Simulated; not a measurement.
Results of a calculation; reference values are marked as such.
The actinium ion Ac2+, 87 electrons, occupied as [Rn] 6d1 (not the ground configuration). Level of theory: Dirac Kohn-Sham, PBE, spin-unpolarised, spherical densities, finite nucleus; open shells fill j = l - 1/2 first; Fermi nuclear charge, rms radius 5.6697 fm (a radial shooting solver on a logarithmic mesh with Libxc functionals).

Unscreened Slater integrals over Kohn-Sham orbitals (cm^-1). Large and small components are both included. Empty in this configuration: 6d5/2.

\begin{tabular}{lr}
integral & value \\ \hline
F0(6d3/2,6d3/2) & 68075 \\
F2(6d3/2,6d3/2) & 36401 \\
F0(6d3/2,6p3/2) & 78346 \\
F2(6d3/2,6p3/2) & 38135 \\
G1(6d3/2,6p3/2) & 42829 \\
G3(6d3/2,6p3/2) & 26851 \\
F0(6d3/2,6p1/2) & 80578 \\
G1(6d3/2,6p1/2) & 34505 \\
F0(6d3/2,6s1/2) & 82393 \\
G2(6d3/2,6s1/2) & 20192 \\
F0(6d3/2,6d5/2) & 66883 \\
F2(6d3/2,6d5/2) & 35731 \\
G2(6d3/2,6d5/2) & 35673 \\
G4(6d3/2,6d5/2) & 23854 \\
F0(6p3/2,6p3/2) & 97676 \\
F2(6p3/2,6p3/2) & 53544 \\
F0(6p3/2,6p1/2) & 103000 \\
G2(6p3/2,6p1/2) & 53853 \\
F0(6p3/2,6s1/2) & 107590 \\
G1(6p3/2,6s1/2) & 64417 \\
F0(6p3/2,6d5/2) & 76369 \\
F2(6p3/2,6d5/2) & 36309 \\
G1(6p3/2,6d5/2) & 39244 \\
G3(6p3/2,6d5/2) & 24681 \\
F0(6p1/2,6p1/2) & 109740 \\
F0(6p1/2,6s1/2) & 115720 \\
G1(6p1/2,6s1/2) & 79154 \\
F0(6p1/2,6d5/2) & 78382 \\
G3(6p1/2,6d5/2) & 19670 \\
F0(6s1/2,6s1/2) & 123150 \\
F0(6s1/2,6d5/2) & 80015 \\
G2(6s1/2,6d5/2) & 17431 \\
F0(6d5/2,6d5/2) & 65767 \\
F2(6d5/2,6d5/2) & 35183 \\
F4(6d5/2,6d5/2) & 23523 \\
\end{tabular}

Run time: the run behind this needed 0.2 s (wall time) on one thread (processor not recorded).
